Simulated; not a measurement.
Total energies of Ti(C5H4vinyl)Cl3 (C7H7Cl3Ti) from the program at PBE0-D4/def2-TZVP, gas phase (1 Eh = 27.2114 eV = 2625.5 kJ/mol). The reference geometry is relaxed at PBE-D4/def2-SVP.

```xyz
18

Ti   -0.9073    1.2917   -0.2850
C     0.6065   -0.5066    0.0112
C     0.6954   -1.4886   -1.0675
C    -0.0536   -2.6067   -1.1786
C     1.3614    0.7143    0.0758
C     0.9285    1.4578    1.2042
C    -0.0940    0.7044    1.8601
C    -0.2926   -0.4982    1.1328
H     1.4431   -1.2601   -1.8460
H     0.0792   -3.2924   -2.0284
H    -0.8318   -2.8685   -0.4437
H     2.1087    1.0321   -0.6604
H     1.2759    2.4560    1.4950
H    -0.6654    1.0286    2.7381
H    -1.0352   -1.2687    1.3655
Cl   -0.2194    1.8282   -2.3269
Cl   -1.6591    3.1943    0.5706
Cl   -2.7404    0.0824   -0.6167
```

| state | geometry | energy (Eh) |
| --- | --- | --- |
| charge 0 singlet | reference | -2500.41523 |
| charge 1 doublet | reference | -2500.09472 |
| free Ti atom (triplet) | – | -849.14317 |
| free C atom (triplet) | – | -37.80537 |
| free H atom (doublet) | – | -0.50104 |
| free Cl atom (doublet) | – | -459.99739 |

(1) Work out the vertical ionisation energy to the doublet.

(2) What is the binding energy per atom against free atoms?

(1) E(charge 1 doublet) − E(charge 0 singlet) = -2500.09472 − (-2500.41523) = 0.32051 Eh = 8.72 eV. For comparison, −ε of the highest occupied level is 7.19 eV at this level, 1.53 eV less.

(2) Atoms: 1 × (-849.14317) + 7 × (-37.80537) + 7 × (-0.50104) + 3 × (-459.99739) = -2497.28021 Eh. Binding: -2497.28021 − (-2500.41523) = 3.13502 Eh = 85.31 eV, or 4.74 eV for each of 18 atoms (no zero-point energy, no counterpoise term).

The restricted singlet is unstable towards broken spin symmetry in Hartree–Fock (as tested in another run); at PBE0-D4/def2-TZVP this wasn't settled.

Cost: of two timed runs behind this (PBE0-D4/def2-TZVP single point; inputs of 18 atoms), the shorter needed 32 s of wall time and the longer 69 s, on 4 threads of Arm Neoverse V1. Launch command: `dft run in.yaml --threads 4 --pin off --events-out ev --progress --plain --max-ram 6963MiB`. The hosts were shared, and the program was a development build.
